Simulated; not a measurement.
CH₆Al₂O (`[CH3][Al]([OH])[AlH2]`). The species carries charge 0 and has multiplicity 1.

Cartesian coordinates in Å:
```
C 1.266 -1.145 -0.818
Al -0.044 0.239 -0.401
O -0.413 1.285 -1.700
Al -1.204 0.565 1.907
H 1.614 -1.069 -1.851
H 2.139 -1.077 -0.160
H 0.846 -2.146 -0.674
H -1.034 2.009 -1.639
H -0.616 1.531 3.035
H -2.554 -0.193 2.302
```

Task: List the harmonic frequencies (cm⁻¹, unscaled) at PBE0-D4/def2-TZVP. (An estimate is asked.)

Result: Computed: 42, 47, 104, 158, 184, 324, 353, 389, 504, 610, 622, 633, 689, 787, 837, 1211, 1438, 1438, 1874, 1881, 3032, 3106, 3129, 3964.

Task: Is this a minimum?

Result: Yes, all 24 modes are real.

Task: Give the ideal-gas thermochemistry at 298.15 K and 1 bar (rigid rotor, harmonic oscillator; point group Cs, symmetry number 1).

Result: Zero-point energy 163.6 kJ/mol; H(298) − E = 188.4 kJ/mol; entropy 380.4 J/(mol·K), of which translation 164.7, rotation 113.3, vibration 102.4; G(298) − E = 75.0 kJ/mol. Modes under 100 cm⁻¹ are hindered rotations or soft bends, so the harmonic entropy is rough.

Wall times of runs on this molecule (10 atoms): PBE0-D4/def2-TZVP vibrational analysis, 2.6 min; PBE0-D4/def2-TZVP relaxation, 3.6 min. They ran on 2 threads of Arm Neoverse V1. The hosts were shared with other jobs. The program was a development build.
